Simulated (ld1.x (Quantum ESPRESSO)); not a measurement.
**Logarithmic derivatives: Ru, ultrasoft**

```
Element                 : ruthenium
Generator               : ld1.x (Quantum ESPRESSO) 7.5
Type                    : ultrasoft
Functional              : PBEsol
Relativity              : fully relativistic
Frozen core             : [Ar] 3d10 4s2
Valence charge          : 14
Reference configuration : 4p6 4d7.5 5s0.5 5p0
Partial waves           : 5s (bound): rcut 2.30, rcutus 2.50 bohr; 5s channel at 1.45 Ry: rcut 2.30, rcutus 2.50 bohr; 4p (bound): rcut 1.65, rcutus 2.15 bohr; 5p (bound, empty): rcut 1.65, rcutus 2.15 bohr; 4d (bound): rcut 1.00, rcutus 1.20 bohr; 4d channel at 2.85 Ry: rcut 1.00, rcutus 1.20 bohr
Local potential         : all-electron potential smoothed inside 1.25 bohr (lloc = -1)
Core correction         : a·sin(br)/r model core, default radius (core density twice the valence density)
Augmentation charge     : PSQ, inside the norm-conserving radii
```

Open shells are filled in proportion to 2j + 1 (rel_dist='average').

The phase is arctan(r·u′/u) with u = r·R(r), unwrapped; energies in Ry, scanned from -5 to 5 Ry. A pole is an energy at which the radial function vanishes at the test radius. The pseudo phase is shifted by a multiple of π to meet the all-electron one at the reference energy, and phase errors are pseudo minus all-electron; the curves can meet again beyond the range given. Levels narrower than the energy grid can be missing from the lists of poles.

Question: For each channel, where are the poles, and over which energies does the pseudopotential scatter like the atom?

Answer:

```json
{"channel": "s", "radius (bohr)": "2.71", "reference energy (Ry)": "-0.28", "poles, all-electron": "2.03", "poles, pseudo": "2.03", "unbroken range about the reference energy with phases within 0.05 rad": "below 4.0", "phase error 1 Ry above the reference energy (rad)": "-0.000"}
{"channel": "p1/2", "radius (bohr)": "2.71", "reference energy (Ry)": "-0.05", "poles, all-electron": "-3.44, 3.09", "poles, pseudo": "-3.44, -2.93, 2.38", "unbroken range about the reference energy with phases within 0.05 rad": "-2.7 to 0.5", "phase error 1 Ry above the reference energy (rad)": "-0.074"}
{"channel": "p3/2", "radius (bohr)": "2.71", "reference energy (Ry)": "-0.05", "poles, all-electron": "-3.18, 3.26", "poles, pseudo": "-3.06, 2.49", "unbroken range about the reference energy with phases within 0.05 rad": "-2.9 to 0.6", "phase error 1 Ry above the reference energy (rad)": "-0.083"}
{"channel": "d3/2", "radius (bohr)": "2.71", "reference energy (Ry)": "-0.32", "poles, all-electron": "0.01", "poles, pseudo": "0.01", "unbroken range about the reference energy with phases within 0.05 rad": "the whole range", "phase error 1 Ry above the reference energy (rad)": "+0.000"}
{"channel": "d5/2", "radius (bohr)": "2.71", "reference energy (Ry)": "-0.29", "poles, all-electron": "0.04", "poles, pseudo": "0.04", "unbroken range about the reference energy with phases within 0.05 rad": "the whole range", "phase error 1 Ry above the reference energy (rad)": "+0.000"}
```

Note: ghost state, extra bound levels that the all-electron valence spectrum of the same l lacks: s at -288.3 eV (p1/2, p3/2 not tested). A true bound ghost makes a file unfit for plane-wave use. Its overlap operator is not positive definite in a basis up to 400 Ry (lowest eigenvalue p1/2 -0.57, p3/2 -0.53), so the file is unfit for use: the generalised eigenproblem breaks down once the basis is large enough, and its test numbers describe a broken file.

Phases in the d3/2 channel:

```
E (Ry)  all-electron  pseudo
 -5.00         1.407   1.407
 -4.74         1.402   1.402
 -4.48         1.397   1.397
 -4.22         1.392   1.392
 -3.96         1.386   1.386
 -3.70         1.380   1.380
 -3.44         1.373   1.373
 -3.18         1.364   1.364
 -2.92         1.355   1.355
 -2.66         1.344   1.344
 -2.40         1.331   1.331
 -2.14         1.315   1.315
 -1.88         1.295   1.295
 -1.62         1.268   1.268
 -1.36         1.230   1.230
 -1.10         1.167   1.167
 -0.84         1.038   1.039
 -0.58         0.595   0.595
 -0.32        -1.012  -1.012
 -0.06        -1.519  -1.519
  0.20        -1.668  -1.668
  0.46        -1.751  -1.751
  0.72        -1.818  -1.818
  0.98        -1.886  -1.886
  1.24        -1.968  -1.968
  1.50        -2.083  -2.083
  1.76        -2.264  -2.264
  2.02        -2.583  -2.583
  2.28        -3.127  -3.126
  2.54        -3.715  -3.715
  2.80        -4.086  -4.086
  3.06        -4.291  -4.290
  3.32        -4.412  -4.412
  3.58        -4.492  -4.492
  3.84        -4.548  -4.548
  4.10        -4.590  -4.590
  4.36        -4.624  -4.624
  4.62        -4.651  -4.651
  4.88        -4.675  -4.675
```

The calculation behind this took 1.4 s of wall time on one thread (processor not recorded).
